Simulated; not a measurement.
## C2H2 ··· C3H9As

The pair of C2H2 (SMILES C#C, atoms 1–4) and C3H9As (SMILES C[As](C)C, atoms 5–17), both closed shells, in one local arrangement (a lower one may exist), relaxed at PBE0-D4/def2-TZVP:

C1  (-0.791, 0.113, -3.056)
C2  (-0.061, -0.460, -3.814)
H3  (-1.425, 0.616, -2.361)
H4  (0.582, -0.967, -4.495)
C5  (-0.381, -1.458, 0.464)
As6  (-0.638, 0.485, 0.542)
C7  (-0.545, 0.682, 2.493)
C8  (1.214, 0.996, 0.142)
H9  (-1.276, -1.958, 0.837)
H10  (0.480, -1.765, 1.063)
H11  (-0.225, -1.753, -0.574)
H12  (0.328, 0.167, 2.898)
H13  (-0.490, 1.741, 2.748)
H14  (-1.449, 0.266, 2.942)
H15  (1.339, 2.067, 0.308)
H16  (1.421, 0.780, -0.907)
H17  (1.917, 0.448, 0.772)
(Å)

Program: an electronic-structure code. Basis: def2-TZVPPD, with def2-QZVPPD for the basis limit. Cores are frozen in the correlated methods. Filled d shells of the heavier atoms are correlated. The def2 sets are not built for correlating such inner shells, so the correlated values are less sure here. B3LYP uses VWN-RPA correlation. Extrapolation: Hartree–Fock as exp(−7.88 √X), correlation as X^−2.97. Interaction energies count from these two fragments, frozen as in the pair, with the counterpoise correction; negative means bound.

Problem. What is the interaction energy by CCSD(T) at an estimated basis limit (MP2 extrapolated from triple and quadruple zeta, plus CCSD(T) − MP2 in triple zeta)? (Judge from chemistry; the value comes from the calculation.)

Solution. By the calculation: -2.40 kcal/mol. Hartree–Fock alone gives 0.24 kcal/mol at the basis limit, so without correlation the pair would not bind at this distance. It counts from the two fragments frozen as in the pair.

The same quantity by other methods in triple zeta, and each one's difference from that estimate:
| method | E_int (kcal/mol) | difference |
| --- | --- | --- |
| PBE-D4 | -2.75 | -0.35 |
| revPBE-D4 | -2.41 | -0.02 |
| BLYP-D4 | -2.28 | 0.12 |
| r2SCAN-D4 | -2.30 | 0.09 |
| B97M-V | -2.42 | -0.02 |
| PBE0-D4 | -2.68 | -0.28 |
| B3LYP-D4 | -2.45 | -0.05 |
| HSE06-D4 | -2.68 | -0.28 |
| wB97X-V | -2.43 | -0.03 |
| wB97M-V | -2.36 | 0.04 |
| B2PLYP | -1.11 | 1.29 |
| HF | 0.23 | 2.63 |
| MP2 | -2.46 | -0.06 |
| CCSD | -1.68 | 0.72 |
| CCSD(T) | -2.08 | 0.32 |
Differences are method less estimate.

Problem. Which atoms make the shortest contact between the fragments?

Solution. H3 and As6, 3.01 Å apart.

Basis-set superposition shift (counterpoise-corrected less uncorrected): CCSD(T) 0.73; MP2 0.76; HF 0.09; PBE0-D4 0.11; wB97M-V 0.15 kcal/mol.

The T1 diagnostic stays at or below 0.013.

For scale, one of the runs: CCSD(T)/def2-TZVPPD, 426 basis functions, launched by `dft run in.yaml --threads 2 --pin off --events-out ev --progress --plain --max-ram 32768MiB --backend cuda --devices 0, --max-vram 18GiB`. Hardware: 2 CPU threads and a share of one NVIDIA H100, shared host. Wall time 20 s; peak host memory 2 GiB.
